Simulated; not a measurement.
Reactions of `C[Si](F)(P)Cl`.

Gas-phase electronic energies from the program, PBE0-D4/def2-TZVP geometries. CCSD(T)/CBS is the MP2 limit (def2-TZVPP, def2-QZVPP) plus CCSD(T) − MP2 in def2-TZVPP, frozen cores. Double bonds are as drawn, so ΔE can hold a change between cis and trans. def2 core potentials past Kr. For Ge, Zr outer-core shells are correlated without core-valence functions, which leaves a few kJ/mol of doubt a bond. Scalar relativity is left out up to krypton. Each species was taken in one conformer, which may not be the lowest.

Problem. Order these by ΔE at CCSD(T)/CBS, lowest first. (Estimate.)
A. `C[Si](F)(P)Cl` + `B[SiH2]C` → `B[Si](C)(F)Cl` + `C[SiH2]P`
B. `C[Si](F)(P)Cl` + `C#C[SiH2][GeH3]` → `C[Si](F)(Cl)[GeH3]` + `C#C[SiH2]P`
C. `C[Si](F)(P)Cl` + `[NH2][Zr]([OH])([F])[F]` → `C[Si](N)(F)P` + `[OH][Zr]([F])([F])[Cl]`
D. `C[Si](F)(P)Cl` + `F[SiH2][AlH2]` → `[AlH2][SiH2]P` + `C[Si](F)(F)Cl`
E. `C[Si](F)(P)Cl` + `C/N=C\F` → `F/C=N/P` + `C[Si](C)(F)Cl`

Solution. C (-15.2 kcal/mol), D (-10.2 kcal/mol), E (-5.9 kcal/mol), A (-0.2 kcal/mol), B (+1.8 kcal/mol).

Largest T1 diagnostic: 0.017, for `[NH2][Zr]([OH])([F])[F]`.

Wall-clock times of runs on species here (6 to 12 atoms): PBE0-D4/def2-TZVPP single point (16 runs), 1.1 to 5.5 s each; CCSD(T)/def2-TZVPP single point (16 runs), 20 s to 4.5 min each. They ran on 2 to 4 threads of various Arm Neoverse and Intel Xeon processors. The hosts were shared with other jobs. The program was a development build.
